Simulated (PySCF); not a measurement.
Predicted microwave data (PBE0/pcSseg-1 in PySCF (dipole) on a GFN2-xTB geometry, gas phase) for one isomer of C4H13FN2Si2:

```
Rotational constants : A = 2049, B = 730.7, C = 668.5 MHz
Dipole components    : |μa| = 0.44 D, |μb| = 0.98 D, |μc| = 0.97 D
Inertial defect      : -182.28 u·Å²
κ                    : -0.91
```

**Question.** Which candidate fits, each taken in the one conformer that was computed?
A. `[F:1][C@H:2]1[CH2:3][CH2:4][N:5]([SiH2:6][NH:7][SiH3:8])[CH2:9]1` with C4–N5–Si6–N7 -172°, N5–Si6–N7–Si8 -176°, F1–C2–C3–C4 121°, C2–C3–C4–N5 -26°, C3–C4–N5–Si6 -97°, C4–N5–C9–C2 -39°
B. `[NH2:1][CH2:2][C:3]1([Si@H:4]([F:5])[NH:6][SiH3:7])[CH2:8][CH2:9]1` with H–N1–C2–C3 61° and -57°, N1–C2–C3–Si4 -58°, C2–C3–Si4–F5 -163°, C3–Si4–N6–Si7 -174°
C. `[CH3:1][NH:2][Si@H:3]([NH:4][SiH3:5])[C:6]1([F:7])[CH2:8][CH2:9]1` with C1–N2–Si3–N4 -61°, N2–Si3–N4–Si5 -170°, N2–Si3–C6–F7 -179°
D. `[NH2:1][SiH2:2][SiH2:3][N:4]1[CH2:5][CH2:6][C@@H:7]([F:8])[CH2:9]1` with H–N1–Si2–Si3 -174° and 46°, N1–Si2–Si3–N4 -70°, Si2–Si3–N4–C5 -49°, Si3–N4–C5–C6 -98°, N4–C5–C6–C7 -33°, C5–C6–C7–F8 -108°, C6–C7–C9–N4 15°
E. `[CH3:1][C@:2]1([SiH2:3][CH2:4][F:5])[CH2:6][NH:7][SiH2:8][NH:9]1` with C1–C2–Si3–C4 76°, C2–Si3–C4–F5 -46°, C1–C2–C6–N7 -81°, C2–C6–N7–Si8 -31°, C6–N7–Si8–N9 12°, N7–Si8–N9–C2 12°

**Answer.** E. It is C[C@]1([SiH2]CF)CN[SiH2]N1, a near-prolate asymmetric top, point group C1. The candidates at the same level (rigid rotor, commonest isotopes):

| SMILES | A (MHz) | B (MHz) | C (MHz) | μa (D) | μb (D) | μc (D) | Δ (u·Å²) | point group | rotor |
| --- | --- | --- | --- | --- | --- | --- | --- | --- | --- |
| CN[Si@H](N[SiH3])C1(F)CC1 | 1145 | 1027 | 608.1 | 1.37 | 2.48 | 1.07 | -102.53 | C1 | asymmetric top |
| N[SiH2][SiH2]N1CC[C@@H](F)C1 | 2989 | 510.3 | 495.2 | 1.04 | 0.99 | 0.03 | -138.99 | C1 | near-prolate asymmetric top |
| NCC1([Si@H](F)N[SiH3])CC1 | 1665 | 761.4 | 595.6 | 0.02 | 0.52 | 1.29 | -118.68 | C1 | asymmetric top |
| F[C@H]1CCN([SiH2]N[SiH3])C1 | 2388 | 581.7 | 526.6 | 1.25 | 1.15 | 1.43 | -120.64 | C1 | near-prolate asymmetric top |
| C[C@]1([SiH2]CF)CN[SiH2]N1 | 2049 | 730.7 | 668.5 | 0.44 | 0.98 | 0.97 | -182.28 | C1 | near-prolate asymmetric top |

`CN[Si@H](N[SiH3])C1(F)CC1` has A 44 % too low; `N[SiH2][SiH2]N1CC[C@@H](F)C1` has A 46 % too high; `NCC1([Si@H](F)N[SiH3])CC1` has A 19 % too low; `F[C@H]1CCN([SiH2]N[SiH3])C1` has C 21 % too low. No structure here is proved a minimum.

Time and hardware: 5 timed runs behind this (PBE0/pcSseg-1 NMR shielding; inputs of 22 atoms) needed 71 to 94 s of wall time each (median 75 s), on one thread of Arm Neoverse N1 or Arm Neoverse V1. The hosts were shared with other jobs, which can slow a run.
